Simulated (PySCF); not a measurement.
# Polarisability and C₆ of Sg⁶⁵⁺ (seaborgium, charge +65)

[Kr] 4d5, high-spin 6S determinant. All numbers are calculated (PySCF 2.14, the spin-free X2C one-electron Hamiltonian (Gaussian nucleus), in an even-tempered Gaussian basis (17 s from 11 bohr⁻², ratio 2.5; 14 p from 14 bohr⁻², ratio 2.5; 8 d from 14 bohr⁻², ratio 2.5; 4 f from 61 bohr⁻², ratio 2.7; 3 g from 92 bohr⁻², ratio 2.7)). Coupled (time-dependent) response in atomic units; α is the mean over directions.

| method | mean α (bohr³) | C₆ (like pair) | S(−4) |
| --- | --- | --- | --- |
| UHF | 0.005489 | 0.0007254 | 8.920e-06 |

S(−4) is the Cauchy moment in α(ω) = α(0) + S(−4) ω² + …

α(iu) at UHF:

| u (hartree) | α(iu) (bohr³) |
| --- | --- |
| 0 | 0.005489 |
| 3.00 | 0.005410 |
| 6.00 | 0.005191 |
| 12.0 | 0.004506 |
| 18.0 | 0.003770 |
| 24.0 | 0.003145 |
| 30.0 | 0.002656 |
| 45.0 | 0.001867 |
| 60.0 | 0.001425 |
| 90.0 | 0.0009576 |
| 150 | 0.0005627 |

A single London oscillator, α(iu) = α/(1 + u²/ω²), gives C₆ = (3/4) ω α². Matching the computed C₆ needs ω = 4 × 0.0007254 / (3 × 0.005489²) = 32.1 hartree.

For an ion, C₆ is the dispersion term alone; charge-induced terms of lower order in 1/R come first.

Spin-orbit coupling, which splits the p, d and f shells strongly at this Z, is absent. Spin-orbit coupling is strong in this species (close to jj coupling), so the high-spin LS determinant is a model state, not a physical level.
